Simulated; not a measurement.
Values are calculated unless marked as measured or tabulated.
Es II, 98 electrons, occupied as [Rn] 5f10.5 7s1.5 (fractional occupations, a model configuration).

Code: a radial shooting solver on a logarithmic mesh with Libxc functionals. Model: scalar-relativistic Kohn-Sham, PBE, spin-polarised, spherical densities, finite nucleus; open shells are filled with parallel spins first (spin-orbit coupling, left out, can overturn this in heavy ions); Fermi nuclear charge, rms radius 5.85 fm (estimated from 0.836 A^(1/3) + 0.57 fm).

Energy parts (eV):
part                       energy
total                  -919589.55
kinetic                1117476.00
electron-nucleus      -2360242.18
Hartree                 337864.91
exchange-correlation    -14688.28

Orbitals (lengths in bohr, moments of r in powers of bohr):
| orbital | occ. | eigenvalue (eV) | <r> |
|---|---|---|---|
| 1s up | 1 | -138997.0 | 0.01220 |
| 1s down | 1 | -138997.0 | 0.01220 |
| 2s up | 1 | -26757.80 | 0.05115 |
| 2s down | 1 | -26757.78 | 0.05115 |
| 2p up | 3 | -21612.81 | 0.04873 |
| 2p down | 3 | -21612.79 | 0.04873 |
| 3s up | 1 | -6918.524 | 0.1322 |
| 3s down | 1 | -6918.043 | 0.1322 |
| 3p up | 3 | -5513.956 | 0.1382 |
| 3p down | 3 | -5513.444 | 0.1382 |
| 3d up | 5 | -4428.824 | 0.1262 |
| 3d down | 5 | -4428.420 | 0.1262 |
| 4s up | 1 | -1842.295 | 0.2841 |
| 4s down | 1 | -1841.989 | 0.2841 |
| 4p up | 3 | -1384.763 | 0.3093 |
| 4p down | 3 | -1384.511 | 0.3093 |
| 4d up | 5 | -971.4663 | 0.3197 |
| 4d down | 5 | -971.1830 | 0.3197 |
| 4f up | 7 | -550.9024 | 0.3100 |
| 4f down | 7 | -550.4453 | 0.3100 |
| 5s up | 1 | -429.0372 | 0.5783 |
| 5s down | 1 | -427.5962 | 0.5776 |
| 5p up | 3 | -283.0118 | 0.6552 |
| 5p down | 3 | -281.1698 | 0.6543 |
| 5d up | 5 | -142.4235 | 0.7576 |
| 5d down | 5 | -140.2801 | 0.7567 |
| 5f up | 7 | -14.9853 | 1.118 |
| 5f down | 3.5 | -12.9211 | 1.137 |
| 6s up | 1 | -68.1184 | 1.269 |
| 6s down | 1 | -66.2347 | 1.275 |
| 6p up | 3 | -34.0118 | 1.604 |
| 6p down | 3 | -32.6487 | 1.618 |
| 7s up | 1 | -10.4309 | 3.416 |
| 7s down | 0.5 | -9.8642 | 3.467 |

The highest occupied level is 7s down at -9.864 eV. Summed over all electrons, <r^2> = 71.49 bohr^2, which gives a Langevin (diamagnetic) susceptibility term of -56.6 x 10^-6 cm^3/mol. The spin density at the nucleus is 158.9 e/bohr^3 (1s 0.5, 2s -2.1, 3s -16.6, 4s 15.8, 5s -55.3, 6s 45.9, 7s 170.6). Spin moment in Bohr magnetons: 4. The electron density at the nucleus is 1.256e+07 e/bohr^3 (large components only). The density falls to 0.001 e/bohr^3 at r = 4.57 bohr.

The calculation behind this took 0.47 s of wall time on one thread (processor not recorded).
